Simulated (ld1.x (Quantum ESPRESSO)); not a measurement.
# Logarithmic derivatives: Ce (Z = 58), RRKJ

Ce (Z = 58), norm-conserving RRKJ (Kleinman–Bylander form), made with ld1.x (Quantum ESPRESSO) 7.5 (PBE, fully relativistic). Core [Kr] 4d10, reference 4f1 5s2 5p6 5d2 6s1 6p0. Waves: 5p (bound): rc 2.10 bohr; 5d (bound): rc 2.30 bohr; 4f (bound): rc 1.40 bohr; 5s (bound): rc 2.45 bohr. Local part: the s channel. Core correction: Bessel-smoothed model core, default radius (core density twice the valence density).

Open shells are filled in proportion to 2j + 1 (rel_dist='average').

Occupied shells without a wave of their own: 6s. They enter only through the test configuration that unscreens the potential, and ld1.x also counts them in the model core charge.

The phase is arctan(r·u′/u) with u = r·R(r), unwrapped; energies in Ry, scanned from -5 to 5 Ry. A pole is an energy at which the radial function vanishes at the test radius. The pseudo phase is shifted by a multiple of π to meet the all-electron one at the reference energy, and phase errors are pseudo minus all-electron; the curves can meet again beyond the range given. Levels narrower than the energy grid can be missing from the lists of poles.

**Question.** For each channel, where are the poles, and over which energies does the pseudopotential scatter like the atom?

**Answer.**

```
channel  radius (bohr)  reference energy (Ry)  poles, all-electron  poles, pseudo  unbroken range about the reference energy with phases within 0.05 rad  phase error 1 Ry above the reference energy (rad)
      s           2.64                  -2.86          -2.60, 4.95    -2.61, 2.38                                                             below -1.1                                             -0.017
   p1/2           2.64                  -1.74                -1.27    -1.30, 4.31                                                           -2.0 to -0.4                                             -0.031
   p3/2           2.64                  -1.54                -0.97          -0.98                                                              below 1.2                                             -0.003
   d3/2           2.64                  -0.16                 1.29           1.28                                                              below 3.8                                             -0.001
   d5/2           2.64                  -0.15                 1.36           1.34                                                              below 3.7                                             -0.002
   f5/2           2.64                  -0.29          -0.19, 4.43    -0.19, 4.79                                                              below 1.0                                             -0.029
   f7/2           2.64                  -0.27          -0.16, 4.45    -0.16, 4.80                                                              below 1.0                                             -0.030
```

A Bessel basis up to 400 Ry misses an occupied level by 0.30 Ry, so cutoffs and ghosts were not judged. The potential misses its own reference levels by up to 0.9 eV. ld1.x takes every shell without a wave as core, so the model core holds the 6s electrons as well and exchange and correlation see them twice. This cancels in the reference configuration, but the file is broken for other ones, and its errors say nothing about a proper core correction.

Phases in the s channel:

```
E (Ry)  all-electron  pseudo
 -5.00         1.356   1.353
 -4.48         1.328   1.324
 -3.96         1.276   1.269
 -3.44         1.112   1.098
 -2.92        -1.148  -1.149
 -2.40        -1.644  -1.651
 -1.88        -1.738  -1.754
 -1.36        -1.800  -1.833
 -0.84        -1.866  -1.940
 -0.32        -1.960  -2.162
  0.20        -2.127  -2.922
  0.72        -2.518  -4.120
  1.24        -3.422  -4.484
  1.76        -4.122  -4.622
  2.28        -4.393  -4.700
  2.80        -4.520  -4.758
  3.32        -4.593  -4.811
  3.84        -4.642  -4.872
  4.36        -4.679  -4.961
  4.88        -4.709  -5.135
```

Time and hardware: the run behind this needed 10 s (wall time) on one thread (processor not recorded).
